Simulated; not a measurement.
Question: The mean radii <r> (bohr) of the occupied orbitals of an atom or ion are listed with their occupations. All-electron calculation, scalar-relativistic Kohn-Sham, PBE, spin-polarised, spherical densities, finite nucleus; Fermi nuclear charge, rms radius of each element as measured or else 0.836 A^(1/3) + 0.57 fm. Program: a radial shooting solver on a logarithmic mesh with Libxc functionals.

| orbital | occ. | <r> |
|---|---|---|
| 1s up | 1 | 0.009133 |
| 1s down | 1 | 0.009133 |
| 2s up | 1 | 0.03842 |
| 2s down | 1 | 0.03842 |
| 2p up | 3 | 0.03966 |
| 2p down | 3 | 0.03966 |
| 3s up | 1 | 0.1009 |
| 3s down | 1 | 0.1009 |
| 3p up | 3 | 0.1118 |
| 3p down | 3 | 0.1118 |
| 3d up | 5 | 0.1037 |
| 3d down | 5 | 0.1037 |
| 4s up | 1 | 0.2150 |
| 4s down | 1 | 0.2150 |
| 4p up | 3 | 0.2447 |
| 4p down | 3 | 0.2447 |
| 4d up | 5 | 0.2530 |
| 4d down | 5 | 0.2530 |
| 4f up | 7 | 0.2392 |
| 4f down | 7 | 0.2392 |
| 5s up | 1 | 0.4216 |
| 5s down | 1 | 0.4216 |
| 5p up | 3 | 0.4928 |
| 5p down | 3 | 0.4928 |
| 5d up | 5 | 0.5529 |
| 5d down | 5 | 0.5529 |
| 6s up | 1 | 0.8412 |
| 6s down | 1 | 0.8412 |
| 5f up | 7 | 0.6399 |
| 5f down | 7 | 0.6399 |
| 6p up | 3 | 1.050 |
| 6p down | 3 | 1.050 |
| 6d up | 5 | 1.410 |
| 6d down | 5 | 1.400 |
| 7s up | 1 | 1.965 |
| 7s down | 1 | 1.947 |
| 7p up | 3 | 3.020 |
| 7p down | 1 | 3.076 |

Name the element and its charge. Open shells, if any, are filled with parallel spins first.

Answer: Z = 116, livermorium, charge 0: Lv in [Rn] 5f14 6d10 7s2 7p4. The 1s radius gives Z: for a bare nucleus <r> = (2 gamma + 1)/(2Z) with gamma = sqrt(1 - (Z/c)^2), 0.0089 bohr for Z = 116, and screening makes it slightly larger (0.009133 here). The occupations add up to 116, and the charge is Z minus that.

Run time: the run behind this took 0.41 s of wall time on one thread (processor not recorded).
